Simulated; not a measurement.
Effect of the nuclear size on the radium ion Ra3+, [Hg] 6p5. Method: Dirac Kohn-Sham, relativistic LDA (MacDonald-Vosko exchange, VWN5 correlation), spin-unpolarised, spherical densities, finite nucleus; open shells are shared between the two j in proportion to 2j + 1; Fermi nuclear charge, rms radius 5.7211 fm; computed with a radial shooting solver on a logarithmic mesh with Libxc functionals. The rms radius is varied about that value; shifts are against it.

| rms radius (fm) | total energy shift (eV) | density at nucleus (e/bohr^3) | 1s1/2 shift (meV) | 2s1/2 shift (meV) | 5p1/2 shift (meV) | 6s1/2 shift (meV) | 6p1/2 shift (meV) | 6p3/2 shift (meV) | 7s1/2 (empty) shift (meV) |
|---|---|---|---|---|---|---|---|---|---|
| 5.0918 | -50.1 | 4.626e+06 | -19500 | -3150 | -0.355 | -8.25 | 0.269 | 0.842 | -1.90 |
| 5.2348 | -39.0 | 4.561e+06 | -15200 | -2450 | -0.278 | -6.41 | 0.209 | 0.655 | -1.48 |
| 5.7211 | 0 | 4.359e+06 | 0.000 | 0.000 | 0.000 | 0.000 | 0.000 | 0.000 | 0.000 |
| 6.0186 | 24.7 | 4.248e+06 | 9610 | 1550 | 0.180 | 4.06 | -0.132 | -0.415 | 0.934 |
| 6.7738 | 90.0 | 3.999e+06 | 35000 | 5650 | 0.671 | 14.8 | -0.478 | -1.51 | 3.41 |

Slopes of the eigenvalues against <r^2> in GHz/fm^2, as finite differences over the two radii next to the reference (eigenvalue slopes, not the field-shift constants of lines): 1s1/2 679000, 2s1/2 110000, 5p1/2 12.5, 6s1/2 287, 6p1/2 -9.34, 6p3/2 -29.3, 7s1/2 (empty) 66.1.

Run times: 5 timed runs behind this needed 0.14 to 0.16 s of wall time each (median 0.15 s), on one thread (processor not recorded).
